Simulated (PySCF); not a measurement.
Relativistic effects on the NMR shieldings of SMILES [CH3][Sn]([CH3])([CH3])[Cl], C3H9ClSn

Bonds: Sn1-Cl2 2.379 Å, Sn1-C3 2.143 Å, Sn1-C7 2.142 Å, Sn1-C11 2.143 Å. C3 carries H4, H5, H6; C7 carries H8, H9, H10; C11 carries H12, H13, H14.

Level of theory for the GIAO shieldings: PBE0/pcSseg-1 (x2c-TZVPall-2c with s functions decontracted on Sn), isolated molecule, finite nuclei, PBE0-D3(BJ)/def2-SVP geometry (PySCF integrals, density fitting).

Equivalent atoms are averaged.

Isotropic shieldings, spin-free X2C:
```
                         atoms  σ (ppm)
                           Sn1     2336
                     C3/C7/C11    186.0
H4/H5/H6/H8/H9/H10/H12/H13/H14    30.84
```

Problem. What does spin–orbit coupling add to each value?

Solution. 
```
                         atoms  place against the nearest atom past Zn  spin change  σ, full (ppm)
                           Sn1                                  itself         +852           3187
                     C3/C7/C11                                  bonded         -0.3          185.6
H4/H5/H6/H8/H9/H10/H12/H13/H14                            2 bonds away        -0.13          30.71
```

Spin change: spin–orbit X2C less spin-free X2C; at a heavy nucleus it also holds the spin-dependent field terms, which shield all compounds of the element alike (a few ppm at F already). Among H and C the largest spin change is at C3/C7/C11 (bonded): deshielded by 0.3 ppm, so its chemical shift rises against a spin-free estimate.

Problem. How much does spin–orbit coupling lower the total energy, and what happens to the HOMO–LUMO gap?

Solution. With screened-nuclear spin–orbit coupling the energy falls by 22.5 eV, nearly all of it in the cores of the heavy atoms; the gap goes from 8.04 to 7.99 eV.

Of two timed runs behind this (inputs of 14 atoms), the shorter took 60 s of wall time and the longer 3 min, on one thread of Arm Neoverse V1. The hosts were shared with other jobs, which can slow a run.
